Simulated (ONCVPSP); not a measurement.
**Transferability test, ONCV potential for vanadium (V)**

vanadium (V), optimised norm-conserving Vanderbilt (ONCV), made with ONCVPSP 4.0.1 (PBE, scalar-relativistic). Core [Ar], reference 3d3 4s2. Waves: 4s: rc 3.05 bohr, ncon 4, nbas 9, qcut 2.8 1/bohr, 2 projectors, debl 2.3 Ha; p scattering state at 0.04 Ha: rc 3.20 bohr, ncon 3, nbas 7, qcut 2.1 1/bohr, 1 projector; 3d: rc 2.05 bohr, ncon 5, nbas 10, qcut 7.3 1/bohr, 2 projectors, debl 2.1 Ha; f scattering state at 0.47 Ha: rc 2.65 bohr, ncon 5, nbas 10, qcut 4.2 1/bohr, 2 projectors, debl 2.7 Ha. Local part: polynomial inside 1.65 bohr (lpopt 5, dvloc0 -1 Ha). Core correction: Teter function, fcfact 2.75, rcfact 1.3.

In the p channel the program set the typed energies aside and used 0.050 Ha.

Energies are relative to the spin-unpolarised reference configuration 3d3 4s2; without spin polarisation the order of configurations can differ from experiment.

| valence configuration | charge | ΔE all-electron (eV) | error AE − PS (meV) |
| --- | --- | --- | --- |
| 3d3 4s1 | +1 | 7.735 | +5.6 |
| 3d3 4s0 | +2 | 22.031 | +65 |
| 3d2 4s0 | +3 | 50.928 | +86 |
| 3d3.5 4s1.5 | 0 | 0.055 | -9.3 |

Levels in the configuration 3d3 4s0:

```
level  all-electron (eV)  pseudo (eV)
   3d            -21.317      -21.254
```

Note: ghosts flagged at negative energy: f at -5.5 eV (a further GHOST(-) flag falls on a real empty level of the atom); GHOST(+) flagged for p at 11.4 eV, s at 23.1 eV. A true bound ghost makes a file unfit for plane-wave use.

The ONCVPSP run behind this took 3.6 s (wall time) on one thread (processor not recorded).
